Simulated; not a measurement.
Reaction (formal exchange of groups at the Si–N bond): `C[SiH](N)O[SiH3]` + `[AlH3]` → `C[SiH]([AlH2])O[SiH3]` + NH₃

Calculated with an electronic-structure code (gas phase, PBE0-D4/def2-TZVP geometries, no zero-point term in ΔE). CCSD(T)/CBS is the MP2 limit (def2-TZVPP, def2-QZVPP) plus CCSD(T) − MP2 in def2-TZVPP, frozen cores. This one scheme is used for every species. One conformer a species, not always the lowest.

```
                species  CCSD(T)/def2-TZVPP energy (Eh)
     `C[SiH](N)O[SiH3]`                      -751.49697
               `[AlH3]`                      -243.76074
`C[SiH]([AlH2])O[SiH3]`                      -938.75108
                    NH₃                       -56.47595
```

Question: Work out ΔE.

Answer: ΔE = (-938.75108) + (-56.47595) − (-751.49697) − (-243.76074) = 0.03068 Eh = +80.6 kJ/mol. CCSD(T)/CBS gives +80.6 kJ/mol.

Largest T1 diagnostic among the species: 0.011.

In def2-TZVPP, CCSD(T) changes the Hartree–Fock value by −15.5 kJ/mol (the triples alone add −2.0 kJ/mol) and MP2 changes it by −7.0 kJ/mol. From PBE to PBE0 (25 % exact exchange), in def2-TZVPP and without D4, ΔE moves by +7.2 kJ/mol.

Wall-clock times of runs on species here: PBE0-D4/def2-TZVP relaxation (4 runs), 1.1 s to 1.9 min each. They ran on 2 to 4 threads of AMD EPYC 7R13 or Arm Neoverse V2 (where recorded), plus one NVIDIA H100 GPU for one of the runs. Some shared hosts and GPUs; development build.
